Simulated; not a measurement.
Program: an electronic-structure code.

input.yaml

```yaml
crystal:
  lattice:
    - [6.46, 0.0, 0.0]
    - [-4.845, 8.391786, 0.0]
    - [0.0, 0.0, 5.14539]
  atoms:
    - { symbol: Zr, position: [0.00265976, 0.00115079, -0.00333275] }
    - { symbol: Zr, position: [0.16803099, 0.22376924, 0.50111126] }
    - { symbol: Zr, position: [0.00046175, 0.33141076, 0.00787832] }
    - { symbol: Zr, position: [0.16041565, 0.5545983, 0.49737831] }
    - { symbol: Zr, position: [-0.00100272, 0.66401478, -0.00122427] }
    - { symbol: Zr, position: [0.1638949, 0.88955226, 0.49354005] }
    - { symbol: Zr, position: [0.50002958, 0.00030912, 0.00109654] }
    - { symbol: Zr, position: [0.66425377, 0.22240956, 0.50692218] }
    - { symbol: Zr, position: [0.50244867, 0.33177947, 0.00572404] }
    - { symbol: Zr, position: [0.66518178, 0.55381684, 0.49680603] }
    - { symbol: Zr, position: [0.50147152, 0.66656311, 0.01074201] }
    - { symbol: Zr, position: [0.66965087, 0.89602862, 0.49350738] }
    - { symbol: H, position: [0.49971576, 0.66984984, 0.62069209] }
basis:
  ecutwfc: 420.0
kpoints:
  mp_grid: { grid: [4, 3, 4] }
hamiltonian:
  xc: pbesol
scf:
  occupations: { method: gaussian, width: 0.1 }
  lower_state_search: "off"
  max_iter: 81
neb:
  images: 7
  f_tol: 0.03
  initial_path: idpp
  max_iterations: 8
  optimiser: fire
  spring: 1.0
  final_atoms:
    - { symbol: Zr, position: [0.00265976, 0.00115079, -0.00333275] }
    - { symbol: Zr, position: [0.16803099, 0.22376924, 0.50111126] }
    - { symbol: Zr, position: [0.00046175, 0.33141076, 0.00787832] }
    - { symbol: Zr, position: [0.16041565, 0.5545983, 0.49737831] }
    - { symbol: Zr, position: [-0.00100272, 0.66401478, -0.00122427] }
    - { symbol: Zr, position: [0.1638949, 0.88955226, 0.49354005] }
    - { symbol: Zr, position: [0.50002958, 0.00030912, 0.00109654] }
    - { symbol: Zr, position: [0.66425377, 0.22240956, 0.50692218] }
    - { symbol: Zr, position: [0.50244867, 0.33177947, 0.00572404] }
    - { symbol: Zr, position: [0.66518178, 0.55381684, 0.49680603] }
    - { symbol: Zr, position: [0.50147152, 0.66656311, 0.01074201] }
    - { symbol: Zr, position: [0.66965087, 0.89602862, 0.49350738] }
    - { symbol: H, position: [0.49971576, 0.66984984, 0.62069209] }
  order_check: true
```

Command:

```bash
$ dft run input.yaml --threads 4 --pin off --max-ram 10240MiB --backend cpu --events-out ev --progress --plain --runs-dir out
```

Question: What does the program answer?

Answer: The input was rejected before any iteration.

```
Error: invalid value for `neb.final_atoms`: is identical to crystal.atoms — the two endpoints must differ for a path to exist
```

Run time: the PBEsol path search behind this (13 atoms in its input) lasted 0.03 s of wall time on 4 threads of Intel Xeon Platinum 8259CL (Skylake/Cascade Lake). The host was shared with other jobs. The program was a development build.
